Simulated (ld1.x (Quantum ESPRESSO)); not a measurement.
Pm (Z = 61) PAW: all-electron and pseudo phase curves

* Element: promethium (Pm)
* Generator: ld1.x (Quantum ESPRESSO) 7.5
* Type: PAW
* Functional: Wu–Cohen
* Relativity: non-relativistic
* Frozen core: [Kr] 4d10
* Valence charge: 15
* Reference configuration: 4f5 5s2 5p6 5d0 6s1 6p0 (charge +1)
* Partial waves: 5s (bound): rcut 2.00, rcutus 2.55 bohr; 6s (bound): rcut 2.00, rcutus 2.55 bohr; 5p (bound): rcut 2.90, rcutus 3.05 bohr; 6p (bound, empty): rcut 2.90, rcutus 3.05 bohr; 5d (bound, empty): rcut 2.25, rcutus 2.70 bohr; 5d channel at 3.7 Ry: rcut 2.25, rcutus 2.70 bohr; 4f (bound): rcut 1.20, rcutus 1.60 bohr; 4f channel at -0.2 Ry: rcut 1.20, rcutus 1.60 bohr
* Local potential: all-electron potential smoothed inside 1.20 bohr (lloc = -1)
* Core correction: Bessel-smoothed model core inside 0.75 bohr
* Augmentation charge: PSQ, inside the norm-conserving radii

The phase is arctan(r·u′/u) with u = r·R(r), unwrapped; energies in Ry, scanned from -5 to 5 Ry. A pole is an energy at which the radial function vanishes at the test radius. The pseudo phase is shifted by a multiple of π to meet the all-electron one at the reference energy, and phase errors are pseudo minus all-electron; the curves can meet again beyond the range given. Levels narrower than the energy grid can be missing from the lists of poles.

Task: For each channel, where are the poles, and over which energies does the pseudopotential scatter like the atom?

Result:

```
channel  radius (bohr)  reference energy (Ry)  poles, all-electron  poles, pseudo  unbroken range about the reference energy with phases within 0.05 rad  phase error 1 Ry above the reference energy (rad)
      s           3.31                  -0.57          -3.13, 1.57    -3.13, 1.68                                                              below 3.1                                             +0.006
      p           3.31                  -0.38          -1.96, 2.44          -1.95                                                           -0.5 to -0.3                                             +2.046
      d           3.31                  -0.57          -0.07, 4.21    -0.08, 4.20                                                              below 1.5                                             -0.004
      f           3.31                  -0.82          -0.80, 2.22    -0.80, 2.23                                                              below 4.0                                             +0.000
```

The ghost test of this file was not conclusive. Its overlap operator is not positive definite in a basis up to 400 Ry (lowest eigenvalue s -0.02, p -0.74), so the file is unfit for use: the generalised eigenproblem breaks down once the basis is large enough, and its test numbers describe a broken file.

Phases in the p channel:

```
E (Ry)  all-electron  pseudo
 -5.00         1.419   1.423
 -4.48         1.407   1.413
 -3.96         1.392   1.400
 -3.44         1.370   1.381
 -2.92         1.332   1.348
 -2.40         1.200   1.233
 -1.88        -1.643  -1.629
 -1.36        -1.798  -1.759
 -0.84        -1.907  -1.840
 -0.32        -2.124  -2.098
  0.20        -2.960  -1.932
  0.72        -4.194  -2.042
  1.24        -4.511  -2.304
  1.76        -4.629  -2.970
  2.28        -4.696  -3.861
  2.80        -4.746  -4.264
  3.32        -4.792  -4.434
  3.84        -4.847  -4.524
  4.36        -4.932  -4.580
  4.88        -5.129  -4.618
```

Time and hardware: the run behind this took 3.9 s on one thread (processor not recorded).
